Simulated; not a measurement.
Minus the highest occupied eigenvalue as an estimate of the ionisation energy, Sm20+ to Sm39+. The LB94 potential has the -1/r tail that LDA and GGA lack but no energy functional. Method: Dirac Kohn-Sham, LB94 model potential, spin-unpolarised, spherical densities, finite nucleus; open shells fill j = l - 1/2 first; Fermi nuclear charge, rms radius 5.0819 fm; computed with a radial shooting solver on a logarithmic mesh with Libxc functionals.

| species | configuration | HOMO | -e(HOMO) (eV) | <r> (bohr) | IE, NIST (eV) | kind |
|---|---|---|---|---|---|---|
| Sm20+ | [Kr] 4d6 | 4d5/2 | 618.23 | 0.597 | 617 | theory |
| Sm21+ | [Kr] 4d5 | 4d5/2 | 656.33 | 0.589 | 658 | theory |
| Sm22+ | [Kr] 4d4 | 4d3/2 | 701.84 | 0.576 | 702 | theory |
| Sm23+ | [Kr] 4d3 | 4d3/2 | 741.66 | 0.569 | 742 | theory |
| Sm24+ | [Kr] 4d2 | 4d3/2 | 782.16 | 0.563 | 782 | theory |
| Sm25+ | [Kr] 4d1 | 4d3/2 | 823.33 | 0.556 | 822 | theory |
| Sm26+ | [Kr] | 4p3/2 | 977.28 | 0.552 | 976 | theory |
| Sm27+ | [Ar] 3d10 4s2 4p5 | 4p3/2 | 1019.6 | 0.547 | 1016 | theory |
| Sm28+ | [Ar] 3d10 4s2 4p4 | 4p3/2 | 1062.3 | 0.542 | 1060 | theory |
| Sm29+ | [Ar] 3d10 4s2 4p3 | 4p3/2 | 1105.7 | 0.538 | 1103 | theory |
| Sm30+ | [Ar] 3d10 4s2 4p2 | 4p1/2 | 1188.5 | 0.515 | 1180 | theory |
| Sm31+ | [Ar] 3d10 4s2 4p1 | 4p1/2 | 1234.3 | 0.511 | 1226 | theory |
| Sm32+ | [Ar] 3d10 4s2 | 4s1/2 | 1348.5 | 0.507 | 1332 | theory |
| Sm33+ | [Ar] 3d10 4s1 | 4s1/2 | 1395.6 | 0.503 | 1381.6 | semi-emp. |
| Sm34+ | [Ar] 3d10 | 3d5/2 | 2356.5 | 0.225 | 2371 | theory |
| Sm35+ | [Ar] 3d9 | 3d5/2 | 2456.5 | 0.223 | 2466 | theory |
| Sm36+ | [Ar] 3d8 | 3d5/2 | 2558.1 | 0.221 | 2569 | theory |
| Sm37+ | [Ar] 3d7 | 3d5/2 | 2661.2 | 0.219 | 2676 | theory |
| Sm38+ | [Ar] 3d6 | 3d5/2 | 2765.8 | 0.216 | 2782 | theory |
| Sm39+ | [Ar] 3d5 | 3d5/2 | 2871.9 | 0.214 | 2887 | theory |

Reference values: NIST Atomic Spectra Database (exp. = measured, semi-emp. = semi-empirical, theory = theoretical value adopted there). Spin polarisation and multiplet splitting are left out.

Beside tabulated values, note that spin-unpolarised runs miss the spin-polarisation part of the exchange energy of open shells.

Cost: 20 timed runs behind this took 0.1 to 0.25 s of wall time each (median 0.15 s), on one thread (processor not recorded).
